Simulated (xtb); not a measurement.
Intended: F₃Gd, multiplicity 8, geometry from GFN2-xTB (such geometries of metal compounds can be far from the true shape) (GFN-xTB holds the 4f electrons in the core, so unpaired electrons go into valence orbitals and the state isn't the physical one), GFN2-xTB with ALPB(water) run with xtb.

Here is a job for xtb.
```
$ xtb mol.xyz --gfn 2 --chrg 0 --uhf 7 --alpb water --json

# file mol.xyz
4
Gd    0.16090987   -0.19183516   -0.35220894
F    -1.72584718   -0.05273151    0.73507864
F    -0.65338502    1.74166647    0.24770069
F     1.23498424   -0.32477386    1.52181756
```

Output, abridged:

```
########################################################################
[ERROR] Program stopped due to fatal error
-2- reading geometry input 'mol.xyz' failed
-1- Error: Atom number missmatch in xyz file
 --> mol.xyz:1:1
  |
1 | 4
  | ^ found 3 atoms in input
  |
########################################################################
```

### Question
Diagnose this run.

### Answer
The XYZ file lacks its comment line. The program stops before any SCF cycle: `-1- Error: Atom number missmatch in xyz file`. Mend: add the second line.
```diff
 4
+
```
The mended run converges to -14.87023 Eh.
